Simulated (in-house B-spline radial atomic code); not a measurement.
A calculation on Mc IV (Mc3+): its settings, and results tabulated from the run. Method: scalar-relativistic (X2C) HSE06, spin-polarised, spherical fractional occupations, Fermi nucleus of rms radius 6.10357 fm. Calculated with a B-spline radial code for spherical atoms.

Command:
```bash
python run_scf.py task.json out
```
Settings (nuclear radius in fm, mass in u):
```
Z                115
configuration    [Rn] 5f14 6d10 7s2
hamiltonian      x2c
method           hse06
spin_polarised   True
nucleus          fermi
rms_radius       6.10357
atomic_mass      290.19624
speed_of_light   137.035999084
```

Output (hartree, bohr):
```
 radial grid: 80 intervals, B-splines of order 8, outer radius 60 bohr

 iter        energy (Eh)    residual
    1      -50552.179837    3.64e+00
    2      -50563.099704    3.59e-01
    3      -50564.618297    1.50e-01
    4      -50564.749564    5.91e-02
    5      -50564.760888    1.51e-02
    6      -50564.763066    2.06e-03
    7      -50564.763138    2.80e-04
    8      -50564.763141    4.64e-05
    9      -50564.763141    3.18e-06
   10      -50564.763141    1.18e-07

 total energy                    -50564.76314
 kinetic                           74484.4065
 electron-nucleus                -142140.7962
 Hartree                           17849.7348
 exact exchange                     -183.7443
 exchange-correlation               -574.3640

 orbital      occ     eigenvalue          <r>       <r^2>       <1/r>       r_max
 1s up      1.000     -7563.4824   0.00822936 0.000104613     255.147    0.003722
 1s down    1.000     -7563.4824   0.00822936 0.000104613     255.147    0.003722
 2s up      1.000     -1562.0609    0.0377854   0.0017727     64.5353     0.03217
 2s down    1.000     -1562.0609    0.0377854   0.0017727     64.5353     0.03217
 2p up      3.000     -1172.6948    0.0388002  0.00187687     34.2988     0.02935
 2p down    3.000     -1172.6948    0.0388002  0.00187687     34.2988     0.02935
 3s up      1.000      -423.4515     0.101546   0.0119956     21.2611     0.09475
 3s down    1.000      -423.4515     0.101546   0.0119956     21.2611     0.09475
 3p up      3.000      -319.6043     0.111075    0.014472     13.4783      0.1029
 3p down    3.000      -319.6043     0.111075    0.014472     13.4783      0.1029
 3d up      5.000      -251.3210     0.104644   0.0127991     11.4522     0.08642
 3d down    5.000      -251.3210     0.104644   0.0127991     11.4522     0.08642
 4s up      1.000      -124.0328     0.218262   0.0540469     8.65428      0.2107
 4s down    1.000      -124.0328     0.218262   0.0540469     8.65428      0.2107
 4p up      3.000       -90.2327     0.244946   0.0683756     6.08143      0.2357
 4p down    3.000       -90.2327     0.244946   0.0683756     6.08143      0.2357
 4d up      5.000       -64.6335     0.256015   0.0754121     5.22658      0.2411
 4d down    5.000       -64.6335     0.256015   0.0754121     5.22658      0.2411
 5s up      1.000       -34.0952     0.430779    0.207806     3.87048       0.419
 5s down    1.000       -34.0952     0.430779    0.207806     3.87048       0.419
 5p up      3.000       -22.7015     0.496594    0.276906     2.87883      0.4788
 5p down    3.000       -22.7015     0.496594    0.276906     2.87883      0.4788
 4f up      7.000       -42.7945     0.242683   0.0677744     4.81521      0.2026
 4f down    7.000       -42.7945     0.242683   0.0677744     4.81521      0.2026
 5d up      5.000       -13.3492     0.563165    0.359016     2.40112      0.5302
 5d down    5.000       -13.3492     0.563165    0.359016     2.40112      0.5302
 6s up      1.000        -7.5831     0.867402    0.838084     1.70406      0.8218
 6s down    1.000        -7.5831     0.867402    0.838084     1.70406      0.8218
 6p up      3.000        -4.3375      1.06964      1.2787     1.25194      0.9879
 6p down    3.000        -4.3375      1.06964      1.2787     1.25194      0.9879
 5f up      7.000        -5.2054     0.656956    0.499184     1.96997      0.5781
 5f down    7.000        -5.2054     0.656956    0.499184     1.96997      0.5781
 6d up      5.000        -1.7995      1.44499     2.36845    0.894341       1.252
 6d down    5.000        -1.7995      1.44499     2.36845    0.894341       1.252
 7s up      1.000        -1.6083      1.96926     4.31724    0.674206       1.791
 7s down    1.000        -1.6083      1.96926     4.31724    0.674206       1.791
```


One-electron X2C: radii and densities carry no picture-change correction, so inner-shell <1/r> comes out high (for 1s by about 2 % at Z = 33, 5 % at 54, 10 % at 75, 30 % at 118) and <r> low.

Timing: the run behind this needed 1.9 s of wall time on one thread (processor not recorded).
